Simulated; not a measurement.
Cn I, 112 electrons, occupied as [Rn] 5f14 6d10 7s2 (a chosen configuration; the ground configuration is not known).

Calculated with a radial shooting solver on a logarithmic mesh with Libxc functionals: scalar-relativistic Kohn-Sham, PBEsol, spin-polarised, spherical densities, finite nucleus; Fermi nuclear charge, rms radius 6.07 fm (estimated from 0.836 A^(1/3) + 0.57 fm).

Energy parts (hartree):
total: -46898.6863
kinetic: 62046.3832
electron-nucleus: -124991.8034
Hartree: 16719.2077
exchange-correlation: -672.4738

Orbitals (lengths in bohr, moments of r in powers of bohr):
orbital,occ.,eigenvalue (hartree),<r>,<1/r>
1s,2,-7059.067,0.009812,187.0
2s,2,-1436.786,0.04120,44.16
2p,6,-1079.848,0.04156,31.37
3s,2,-384.8008,0.1076,15.73
3p,6,-289.5810,0.1173,12.28
3d,10,-231.6777,0.1083,11.04
4s,2,-109.6430,0.2295,6.874
4p,6,-78.83412,0.2578,5.580
4d,10,-56.81106,0.2663,4.989
4f,14,-36.35619,0.2528,4.628
5s,2,-28.25273,0.4530,3.257
5p,6,-17.99511,0.5246,2.659
5d,10,-9.98457,0.5921,2.269
6s,2,-4.98859,0.9270,1.477
5f,14,-2.66517,0.7095,1.829
6p,6,-2.24940,1.166,1.130
7s,2,-0.34244,2.452,0.5193
6d,10,-0.29858,1.751,0.7448

The highest occupied level is 6d at -8.125 eV. The density falls to 0.001 e/bohr^3 at r = 4.28 bohr. Summed over all electrons, <r^2> = 77.96 bohr^2, which gives a Langevin (diamagnetic) susceptibility term of -61.7 x 10^-6 cm^3/mol. The electron density at the nucleus is 4.048e+07 e/bohr^3 (large components only).

Time and hardware: the run behind this took 0.42 s of wall time on one thread (processor not recorded).
